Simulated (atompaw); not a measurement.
# How hard is this dysprosium (Dy) PAW (atompaw) potential?

```json
{
  "Element": "Dy",
  "Generator": "atompaw 4.2.0.5",
  "Type": "PAW",
  "Functional": "LDA (PW92)",
  "Relativity": "scalar-relativistic",
  "Frozen core": "[Kr] 4d10",
  "Valence charge": "20",
  "Reference configuration": "4f10 5s2 5p6 5d0 6s2 6p0",
  "Partial waves": "5s (bound): rc 1.60 bohr; 6s (bound): rc 3.00 bohr; 5p (bound): rc 2.00 bohr; 6p (bound, empty): rc 3.00 bohr; 5d (bound, empty): rc 3.00 bohr; 5d channel at 1.25 Ry: rc 3.00 bohr; 4f (bound): rc 1.25 bohr; 4f channel at 0.45 Ry: rc 1.25 bohr",
  "Local potential": "troulliermartins scheme with l = 4 at 0 Ry, radius 2.40 bohr",
  "Core correction": "smooth core density matched at 2.05 bohr",
  "Augmentation charge": "sinc compensation charge, radius 2.20 bohr; PAW radius 3.00 bohr; waves and projectors: custom polynom gramschmidtortho"
}
```

The pseudo-atom Hamiltonian at the reference potential is diagonalised in spherical Bessel functions j_l(qr) that vanish at 20 bohr, with q² up to the cutoff. All-electron valence levels (Ry): 5s -3.6065, 6s -0.2864, 5p -1.8727, 6p -0.0888, 5d -0.0981, 4f -0.2443.

Q: How do the lowest levels (Ry) of each channel move with the cutoff, and are there ghosts?

A:

```tsv
cutoff (Ry)	s #1	s #2	s #3	p #1	p #2	d #1	d #2	f #1	Σ f·Δε (mRy)
8	-3.5898	-0.2863	0.0032	-1.5731	-0.0886	-0.0960	0.0549	0.0975	5249.5
15	-3.6008	-0.2864	0.0032	-1.8705	-0.0887	-0.0979	0.0547	0.0975	3442.3
21	-3.6051	-0.2864	0.0032	-1.8721	-0.0887	-0.0981	0.0547	0.0975	3424.1
30	-3.6063	-0.2864	0.0032	-1.8726	-0.0887	-0.0981	0.0547	0.0975	3418.5
45	-3.6065	-0.2864	0.0032	-1.8726	-0.0887	-0.0981	0.0547	0.0640	3082.9
60	-3.6065	-0.2864	0.0032	-1.8727	-0.0887	-0.0981	0.0547	-0.1875	567.9
80	-3.6065	-0.2864	0.0032	-1.8727	-0.0887	-0.0981	0.0547	-0.2376	66.8
100	-3.6065	-0.2864	0.0032	-1.8727	-0.0887	-0.0981	0.0547	-0.2393	49.7
140	-3.6065	-0.2864	0.0032	-1.8727	-0.0887	-0.0981	0.0547	-0.2438	5.2
200	-3.6065	-0.2864	0.0032	-1.8727	-0.0887	-0.0981	0.0547	-0.2442	1.0
260	-3.6065	-0.2864	0.0032	-1.8727	-0.0887	-0.0981	0.0547	-0.2442	0.4
400	-3.6065	-0.2864	0.0032	-1.8727	-0.0887	-0.0981	0.0547	-0.2443	0.0
```

Result: no extra level below or beside the all-electron valence levels (s, p, d, f tested); 10 mRy is reached at 140 Ry and 1 mRy at 200 Ry.

The atompaw run behind this took 63 s on one thread (processor not recorded).
